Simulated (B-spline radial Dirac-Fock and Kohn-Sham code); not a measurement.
**Scattering functions of Md³⁵⁺**

System: the Md³⁵⁺ ion, configuration 1s2 2s2 2p6 3s2 3p6 3d10 4s2 4p6 4d10 4f14 5s2 5p4.

Method: Dirac-Fock orbitals of the configuration average with a finite nucleus. Computed with a radial atomic solver. f₀ is the Fourier transform of the spherical electron density, S the Waller-Hartree incoherent function, and s = sin θ/λ.

```
s (Å⁻¹)      f₀       S
      0  66.000   0.000
   0.03  65.963   0.032
   0.04  65.934   0.056
   0.05  65.897   0.088
   0.07  65.799   0.172
   0.09  65.668   0.283
   0.11  65.506   0.421
   0.14  65.203   0.676
   0.18  64.692   1.101
   0.23  63.889   1.756
   0.29  62.702   2.697
   0.37  60.786   4.155
   0.48  57.655   6.396
   0.61  53.470   9.184
   0.77  48.044  12.587
   0.98  41.177  16.786
   1.25  33.584  21.567
   1.59  26.314  26.633
   2.02  20.153  32.048
   2.58  15.615  38.151
   3.28  12.634  44.337
   4.17   9.835  49.648
   5.31   7.036  53.905
```

f₀ starts at the number of electrons, 66, and has fallen to half at s ≈ 1.28 Å⁻¹. The sum of ⟨r²⟩ over the electrons is 5.582 bohr².
